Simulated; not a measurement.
The rutherfordium ion Rf+, configuration [Rn] 5f14 6d1 7s2.

Method: scalar-relativistic Kohn-Sham, PBE, spin-polarised, spherical densities, point nucleus; open shells are filled with parallel spins first (spin-orbit coupling, left out, can overturn this in heavy ions); computed with a radial shooting solver on a logarithmic mesh with Libxc functionals.

Energy parts (hartree):
part                        energy
total                  -38524.5901
kinetic                 48611.0493
electron-nucleus      -100546.7659
Hartree                 14004.3421
exchange-correlation     -593.2157

Orbitals (lengths in bohr, moments of r in powers of bohr; <r^-3> diverges for s and p1/2; r(max) is where P^2 peaks; r(90%) holds 90 % of the orbital's charge):
orbital  occ.  eigenvalue (hartree)      <r>  <r^-3>  r(90%)    r(max)
1s up       1             -5818.347  0.01119       -  0.0211  0.006308
1s down     1             -5818.347  0.01119       -  0.0211  0.006308
2s up       1             -1143.587  0.04696       -  0.0739   0.03932
2s down     1             -1143.587  0.04696       -  0.0739   0.03932
2p up       3             -897.3012  0.04577   81830  0.0752   0.03521
2p down     3             -897.3007  0.04577   81830  0.0752   0.03521
3s up       1             -299.8118   0.1218       -   0.180    0.1126
3s down     1             -299.8117   0.1218       -   0.180    0.1126
3p up       3             -233.3791   0.1295   20860   0.194    0.1191
3p down     3             -233.3790   0.1295   20860   0.194    0.1191
3d up       5             -187.3040   0.1187    2028   0.184   0.09804
3d down     5             -187.3037   0.1187    2028   0.184   0.09805
4s up       1             -81.93454   0.2609       -   0.373    0.2497
4s down     1             -81.93416   0.2609       -   0.373    0.2497
4p up       3             -60.40354   0.2876    5845   0.414    0.2740
4p down     3             -60.40320   0.2876    5845   0.414    0.2740
4d up       5             -42.84058   0.2969   529.7   0.437    0.2764
4d down     5             -42.84016   0.2969   529.7   0.437    0.2764
4f up       7             -25.54598   0.2851   123.3   0.436    0.2350
4f down     7             -25.54562   0.2851   123.3   0.436    0.2350
5s up       1             -19.64409   0.5242       -   0.738    0.5041
5s down     1             -19.64318   0.5242       -   0.738    0.5041
5p up       3             -12.66900   0.5998    1560   0.851    0.5696
5p down     3             -12.66832   0.5999    1560   0.851    0.5696
5d up       5              -6.53431   0.6882   120.3   0.997    0.6318
5d down     5              -6.53371   0.6882   120.3   0.997    0.6318
5f up       7              -0.95126   0.9413   16.32    1.48    0.7416
5f down     7              -0.94748   0.9383   16.39    1.47    0.7414
6s up       1              -3.16596    1.138       -    1.62     1.044
6s down     1              -3.15932    1.136       -    1.61     1.043
6p up       3              -1.53829    1.455   241.0    2.11     1.282
6p down     3              -1.52369    1.451   243.3    2.10     1.279
6d up       1              -0.35400    2.441   7.252    3.79     1.882
6d down     0              -0.33228    2.462   7.236    3.85     1.876
7s up       1              -0.46897    3.008       -    4.35     2.636
7s down     1              -0.44862    3.038       -    4.40     2.648

The highest occupied level is 6d up at -9.633 eV. Summed over all electrons, <r^2> = 71.37 bohr^2, which gives a Langevin (diamagnetic) susceptibility term of -56.5 x 10^-6 cm^3/mol.

Timing: the calculation behind this took 0.46 s of wall time on one thread (processor not recorded).
